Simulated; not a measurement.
The gradient vanishes at this geometry of Ge(Me)3Cl.

```xyz
14

C     -0.5824     1.7153    -0.4962
Ge     0.0538     0.0858     0.3583
C      1.7837    -0.4918    -0.3223
C     -1.2734    -1.3384     0.3392
Cl     0.3691     0.5891     2.4601
H     -0.7668     1.5366    -1.5579
H     -1.5103     2.0465    -0.0288
H      0.1614     2.5066    -0.3967
H      2.5153     0.3099    -0.2165
H      2.1349    -1.3617     0.2337
H      1.7031    -0.7580    -1.3788
H     -1.4817    -1.6451    -0.6883
H     -2.2005    -0.9939     0.7983
H     -0.9063    -2.2010     0.8962
```
Charge 0, spin multiplicity 1.

Minimum or saddle, according to PBE0/def2-TZVP, restricted as run?

Minimum. Vibrational wavenumbers (cm⁻¹): 118, 129, 130, 153, 153, 180, 184, 184, 396, 578, 622, 622, 715, 760, 760, 842, 846, 846, 1261, 1261, 1270, 1441, 1449, 1449, 1453, 1453, 1464, 3060, 3060, 3061, 3148, 3149, 3150, 3162, 3162, 3162.
